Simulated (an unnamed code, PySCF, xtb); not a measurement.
Constitutional and geometric isomers with formula H8OSi3. Gas-phase values, no solvent. One relaxed conformer stands for each flexible species; it need not be the lowest. Strings in code marks are SMILES.

Quantity: electronic energy of isomers of H8OSi3 relative to `[SiH3]O[SiH2][SiH3]` (Si–O–Si–Si torsion 9°), in kcal/mol.

Level 1: B3LYP-D3(BJ)/def2-TZVP // PBE0-D3(BJ)/def2-TZVP (PySCF)
Level 2: PBE-D3(BJ)/def2-TZVP // PBE0-D3(BJ)/def2-TZVP (PySCF)
Level 3: HF/cc-pVTZ // PBE0-D3(BJ)/def2-TZVP (unnamed code)
Level 4: GFN2-xTB (xtb)

```csv
species,level 2,level 3,level 4
"`O[SiH2][SiH2][SiH3]` (H–O–Si–Si torsion 178°, O–Si–Si–Si torsion 51°)",17.4,27.6,48.6
`O[SiH]([SiH3])[SiH3]` (H–O–Si–Si torsion 57°),19.1,30.3,49.9
```

Problem. What does level 1 give for each?

Solution. 
- `O[SiH2][SiH2][SiH3]` (H–O–Si–Si torsion 178°, O–Si–Si–Si torsion 51°): 23.7
- `O[SiH]([SiH3])[SiH3]` (H–O–Si–Si torsion 57°): 25.6
